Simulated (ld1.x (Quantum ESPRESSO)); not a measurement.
## Ti (Z = 22) PAW: all-electron and pseudo phase curves

titanium, PAW, made with ld1.x (Quantum ESPRESSO) 7.5 (PBEsol, scalar-relativistic). Core [Ne], reference 3s2 3p6 3d3 4s1 4p0. Waves: 3s (bound): rcut 1.35, rcutus 1.45 bohr; 4s (bound): rcut 1.35, rcutus 1.45 bohr; 3p (bound): rcut 1.65, rcutus 1.90 bohr; 4p (bound, empty): rcut 1.65, rcutus 1.90 bohr; 3d (bound): rcut 1.50, rcutus 1.65 bohr; 3d channel at 3 Ry: rcut 1.50, rcutus 1.65 bohr. Local part: all-electron potential smoothed inside 1.65 bohr (lloc = -1). Core correction: Bessel-smoothed model core inside 1.10 bohr. Augmentation charge: BESSEL, radius 1.35 bohr.

The phase is arctan(r·u′/u) with u = r·R(r), unwrapped; energies in Ry, scanned from -6 to 5 Ry. A pole is an energy at which the radial function vanishes at the test radius. The pseudo phase is shifted by a multiple of π to meet the all-electron one at the reference energy, and phase errors are pseudo minus all-electron; the curves can meet again beyond the range given. Levels narrower than the energy grid can be missing from the lists of poles.

**Question.** For each channel, where are the poles, and over which energies does the pseudopotential scatter like the atom?

**Answer.**

| channel | radius (bohr) | reference energy (Ry) | poles, all-electron | poles, pseudo | unbroken range about the reference energy with phases within 0.05 rad | phase error 1 Ry above the reference energy (rad) |
| --- | --- | --- | --- | --- | --- | --- |
| s | 2.04 | -0.27 | -4.12 | -4.12, 3.10 | below 2.8 | +0.001 |
| p | 2.04 | -0.08 | -2.25 | -2.25, 4.00 | below 1.3 | -0.012 |
| d | 2.04 | -0.14 | 0.68 | 0.68 | the whole range | -0.000 |

The ghost test of this file was not conclusive. Its overlap operator is not positive definite in a basis up to 400 Ry (lowest eigenvalue s -0.55), so the file is unfit for use: the generalised eigenproblem breaks down once the basis is large enough, and its test numbers describe a broken file.

Phases in the p channel:

```
E (Ry)  all-electron  pseudo
 -6.00         1.342   1.337
 -5.48         1.325   1.320
 -4.96         1.302   1.296
 -4.44         1.268   1.262
 -3.92         1.209   1.202
 -3.40         1.058   1.050
 -2.88        -0.113  -0.124
 -2.36        -1.513  -1.514
 -1.84        -1.688  -1.690
 -1.32        -1.766  -1.767
 -0.80        -1.825  -1.826
 -0.28        -1.885  -1.885
  0.24        -1.958  -1.959
  0.76        -2.062  -2.069
  1.28        -2.230  -2.270
  1.80        -2.541  -2.742
  2.32        -3.115  -3.684
  2.84        -3.761  -4.294
  3.36        -4.145  -4.548
  3.88        -4.345  -4.687
  4.40        -4.460  -4.785
  4.92        -4.535  -4.873
```

Cost: the calculation behind this took 2.3 s of wall time on one thread (processor not recorded).
